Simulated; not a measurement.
Starting geometry of a relaxation: Ga(Me)2 (intended: SMILES [CH3][Ga][CH3]), torsions set: C2-Ga1-C6-H7 = 90 deg, C6-Ga1-C2-H3 = 0 deg.

```xyz
9

Ga     0.7162    -0.1127     0.8567
C      1.4251     0.1979    -1.1626
H      0.5985     0.2854    -1.8709
H      2.0753    -0.6137    -1.4906
H      1.9962     1.1294    -1.1750
C     -1.4189    -0.2023     1.1772
H     -1.7495    -1.2404     1.0797
H     -1.9331     0.3953     0.4196
H     -1.7098     0.1612     2.1658
```
Charge 0, spin multiplicity 2.

Calculation: PBE0/def2-TZVP, unrestricted as run.

After 45 energy evaluations the energy has fallen by 26.27 kJ/mol and the intended bonds are there. The end point (C1): minimum. The set torsions now read 63, -56°.

Final geometry:
Bonds (Å): Ga1–C2 1.999, Ga1–C6 1.999, C2–H3 1.095, C2–H4 1.089, C2–H5 1.095, C6–H7 1.095, C6–H8 1.095, C6–H9 1.089; angles (°): C2–Ga1–C6 118.6, Ga1–C2–H3 109.0, Ga1–C2–H4 113.1, Ga1–C2–H5 108.7, H3–C2–H4 109.1, H3–C2–H5 107.9, H4–C2–H5 108.9, Ga1–C6–H7 108.7, Ga1–C6–H8 109.1, Ga1–C6–H9 113.0, H7–C6–H8 107.9, H7–C6–H9 108.9, H8–C6–H9 109.1.

At the end point <S²> = 0.75. Bonds are judged by distance (1.2 times the sum of covalent radii, 1.32 for bridging hydrogen, 1.5 where pieces are held stiffly; atoms across a flat four-ring of two O, N, S or halogen bridges, and doubly bridged s-block atoms, are not joined).
